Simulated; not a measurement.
Problem. Species: Fm3+. Configuration: [Hg] 5f11 6p5 6d1 (not the ground configuration). All-electron calculation, Dirac Kohn-Sham, PBEsol, spin-unpolarised, spherical densities, finite nucleus; open shells are shared between the two j in proportion to 2j + 1; Fermi nuclear charge, rms radius 5.89 fm (estimated from 0.836 A^(1/3) + 0.57 fm). Program: a radial shooting solver on a logarithmic mesh with Libxc functionals. Some entries of the table are withheld. Estimate them.

orbital,occ.,eigenvalue (eV),<1/r> (bohr^-1),<r^2> (bohr^2)
1s1/2,2,-142127.2,143.4,0.0002053
2s1/2,2,-27451.75,37.01,0.002979
2p1/2,2,-26594.41,37.09,0.002005
2p3/2,4,-20751.21,25.12,0.003160
3s1/2,2,-7132.604,13.32,0.01935
3p1/2,2,-6730.409,13.25,0.01719
3p3/2,4,-5355.020,10.07,0.02321
3d3/2,4,-4719.854,9.977,0.01723
3d5/2,6,-4455.468,9.396,0.01880
4s1/2,2,-1924.993,5.716,0.08823
4p1/2,2,-1737.045,5.614,0.08692
4p3/2,4,-1363.587,4.523,0.1126
4d3/2,4,-1066.165,4.351,0.1096
4d5/2,6,-999.8450,4.146,0.1174
4f5/2,6,-607.7770,3.908,0.1062
4f7/2,8,-589.3543,3.831,0.1098
5s1/2,2,-467.3324,2.598,0.3602
5p1/2,2,-389.4206,2.488,0.3832
5p3/2,4,-292.4219,2.069,0.4971
5d3/2,4,-178.1421,1.851,0.5997
5d5/2,6,-163.7617,1.768,0.6462
6s1/2,2,-91.4686,1.093,1.707
6p1/2,1.66667,-67.6760,0.9789,2.083
6p3/2,3.33333,-51.6010,0.8051,2.880
5f5/2,4.71429,-38.5441,1.276,1.294
5f7/2,6.28571,-36.4260,1.240,1.372
6d3/2,0.4,(1),0.5759,(2)
6d5/2,0.6,(3),0.5487,(4)

Solution. 
(1) 6d3/2 eigenvalue (eV): -25.6167
(2) 6d3/2 <r^2> (bohr^2): 5.471
(3) 6d5/2 eigenvalue (eV): -24.3731
(4) 6d5/2 <r^2> (bohr^2): 5.966

Timing: the calculation behind this needed 0.23 s of wall time on one thread (processor not recorded).
